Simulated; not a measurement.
Ionisation ladder of gadolinium, from Gd22+ to Gd43+. Each ion is in the ground configuration listed by NIST, and IE = E(next ion) - E(this ion). Calculated with a radial shooting solver on a logarithmic mesh with Libxc functionals: scalar-relativistic Kohn-Sham, exchange-only LDA, spin-polarised, spherical densities, point nucleus; open shells are filled with parallel spins first (spin-orbit coupling, left out, can overturn this in heavy ions).

species      configuration  E (hartree)  IE, Delta-SCF (eV)  -e(HOMO) (eV)     HOMO  <r> HOMO (bohr)  IE, NIST (eV)       kind  error (eV)
Gd22+             [Kr] 4d6  -11057.4315              717.37         698.30  4d down            0.558            719     theory        -1.6
Gd23+             [Kr] 4d5  -11031.0688              767.17         747.35    4d up            0.551            761     theory        +6.2
Gd24+             [Kr] 4d4  -11002.8757              807.76         787.69    4d up            0.545            810     theory        -2.2
Gd25+             [Kr] 4d3  -10973.1912              848.84         828.54    4d up            0.540            851     theory        -2.2
Gd26+             [Kr] 4d2  -10941.9969              890.38         869.87    4d up            0.534            895     theory        -4.6
Gd27+             [Kr] 4d1  -10909.2760              932.32         911.63    4d up            0.529            937     theory        -4.7
Gd28+                 [Kr]  -10875.0138              1112.1         1091.3       4p            0.518           1100     theory       +12.1
Gd29+    [Ar] 3d10 4s2 4p5  -10834.1444              1154.6         1133.9  4p down            0.515           1142     theory       +12.6
Gd30+    [Ar] 3d10 4s2 4p4  -10791.7128              1196.7         1176.3  4p down            0.511           1189     theory        +7.7
Gd31+    [Ar] 3d10 4s2 4p3  -10747.7346              1251.4         1229.9    4p up            0.507           1233     theory       +18.4
Gd32+    [Ar] 3d10 4s2 4p2  -10701.7463              1295.4         1274.0    4p up            0.503           1321     theory       -25.6
Gd33+    [Ar] 3d10 4s2 4p1  -10654.1410              1339.0         1317.8    4p up            0.500           1368     theory       -29.0
Gd34+        [Ar] 3d10 4s2  -10604.9345              1487.2         1466.8       4s            0.486           1481     theory        +6.2
Gd35+        [Ar] 3d10 4s1  -10550.2797              1537.1         1516.5    4s up            0.483         1532.3  semi-emp.        +4.8
Gd36+            [Ar] 3d10  -10493.7921              2630.4         2580.4       3d            0.214           2621     theory        +9.4
Gd37+             [Ar] 3d9  -10397.1256              2733.5         2682.9  3d down            0.212           2720     theory       +13.5
Gd38+             [Ar] 3d8  -10296.6713              2837.7         2786.6  3d down            0.210           2827     theory       +10.7
Gd39+             [Ar] 3d7  -10192.3879              2942.9         2891.3  3d down            0.208           2941     theory        +1.9
Gd40+             [Ar] 3d6  -10084.2390              3048.9         2997.0  3d down            0.206           3050     theory        -1.1
Gd41+             [Ar] 3d5   -9972.1943              3186.9         3132.9    3d up            0.204           3160     theory       +26.9
Gd42+             [Ar] 3d4   -9855.0764              3298.1         3243.5    3d up            0.202           3312     theory       -13.9
Gd43+             [Ar] 3d3   -9733.8735              3410.3         3355.3    3d up            0.200           3424     theory       -13.7

Reference values: NIST Atomic Spectra Database (exp. = measured, semi-emp. = semi-empirical, theory = theoretical value adopted there). The ionisation energy per charge of the ion left behind rises most, in proportion, at Gd36+ ([Ar] 3d10), from 42.697 to 71.093 eV. Open shells are spherical and high-spin; term and fine-structure splittings are not resolved. Spin-orbit splitting is averaged out at the scalar-relativistic level.

Run times: 23 timed runs behind this took 0.11 to 0.18 s of wall time each (median 0.15 s), on one thread (processor not recorded).
